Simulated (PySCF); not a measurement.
**NMR parameters of TiCp*(NH2)3**

TiCp*(NH2)3, C10H21N3Ti, point group C1.

Geometry (Å), atoms numbered from 1 in this order:
```xyz
35

Ti    0.001    0.081   -1.238
C    -0.989    2.457    1.019
C    -0.439    1.078    0.870
C    -1.218   -0.117    0.787
C    -2.711   -0.162    0.746
C    -0.325   -1.218    0.738
C    -0.683   -2.666    0.711
C     1.005   -0.706    0.762
C     2.247   -1.534    0.742
C     0.932    0.712    0.870
C     2.089    1.649    0.972
H    -1.135    2.714    2.082
H    -1.965    2.555    0.522
H    -0.316    3.216    0.593
H    -3.079   -1.159    0.468
H    -3.104    0.553    0.007
H    -3.151    0.090    1.726
H    -0.056   -3.222   -0.001
H    -0.552   -3.123    1.707
H    -1.732   -2.823    0.421
H     2.165   -2.374    0.036
H     2.462   -1.962    1.737
H     3.126   -0.940    0.454
H     2.961    1.275    0.419
H     2.393    1.794    2.023
H     1.844    2.638    0.560
N     1.721    0.278   -2.009
H     2.622   -0.050   -1.671
H     1.861    0.931   -2.774
N    -0.989    1.521   -1.977
H    -1.153    2.458   -1.621
H    -1.598    1.343   -2.771
N    -0.714   -1.419   -2.149
H    -0.214   -1.809   -2.943
H    -1.452   -2.056   -1.865
```

GIAO calculations in PySCF on the PBE0-D3(BJ)/def2-SVP structure: isolated species, non-relativistic, equivalent atoms averaged; basis pcSseg-1 (pcSseg-2 on Ti).

Question: Give the isotropic shieldings (ppm) with B3LYP, PBE, PBE0.

Answer: 
```json
{"atoms": "Ti1", "environment": "Ti bonded to 5 C, 3 N", "B3LYP": "-283", "PBE": "-340", "PBE0": "-219"}
{"atoms": "N27/N30/N33", "environment": "nitrogen bonded to Ti, 2 H", "B3LYP": "64.5", "PBE": "70.0", "PBE0": "72.9"}
{"atoms": "C3/C4/C6/C8/C10", "environment": "carbon bonded to 3 C, Ti", "B3LYP": "56.5", "PBE": "60.4", "PBE0": "63.3"}
{"atoms": "C2/C5/C7/C9/C11", "environment": "carbon bonded to C, 3 H", "B3LYP": "165.7", "PBE": "166.3", "PBE0": "171.0"}
{"atoms": "H28/H29/H31/H32/H34/H35", "environment": "hydrogen on a nitrogen bonded to Ti", "B3LYP": "26.33", "PBE": "26.05", "PBE0": "26.30"}
{"atoms": "H12/H13/H14/H15/H16/H17/H18/H19/H20/H21/H22/H23/H24/H25/H26", "environment": "hydrogen on a carbon bonded to C", "B3LYP": "29.37", "PBE": "29.19", "PBE0": "29.26"}
{"atoms": "HOMO–LUMO gap (eV)", "environment": "–", "B3LYP": "5.43", "PBE": "3.86", "PBE0": "5.91"}
```

Question: And the chemical shifts, against references computed in the same way?

Answer: 
```tsv
atoms	nucleus, reference	B3LYP	PBE	PBE0
Ti1	49Ti, TiCl4	-718	-647	-721
N27/N30/N33	15N, NH3	199.0	195.0	192.7
C3/C4/C6/C8/C10	13C, TMS	122.8	119.6	121.1
C2/C5/C7/C9/C11	13C, TMS	13.6	13.8	13.4
H28/H29/H31/H32/H34/H35	1H, TMS	5.05	5.15	4.97
H12/H13/H14/H15/H16/H17/H18/H19/H20/H21/H22/H23/H24/H25/H26	1H, TMS	2.01	2.01	2.01
```

Question: Which part of the shielding of Ti1 depends on the functional?

Answer: Diamagnetic: B3LYP 1614, PBE 1616, PBE0 1613 ppm; paramagnetic: B3LYP -1898, PBE -1956, PBE0 -1832 ppm. The diamagnetic part, set mainly by inner electrons, hardly moves; the paramagnetic part goes with low-lying magnetically allowed excitations and carries the spread.

The averaged H atoms aren't alike in the static structure (σ from 25 to 28 ppm); the average presumes fast exchange among these sites. Experimental scales use liquid or dissolved standards, which lie at an offset from isolated NH3 (liquid NH3: subtract about 20 ppm). Unscaled 15N shifts of sp2 nitrogen often come out too high even then, by a few to some tens of ppm.

Wall-clock times with 35 atoms in the input: B3LYP/pcSseg-1 Ti:pcSseg-2 NMR shielding, 1.8 min; PBE0/pcSseg-1 Ti:pcSseg-2 NMR shielding, 2.4 min; PBE/pcSseg-1 Ti:pcSseg-2 NMR shielding, 2.4 min. They ran on 2 threads of AMD EPYC 9R45. Each time covers all that its run computed. The hosts were shared with other jobs, which can slow a run.
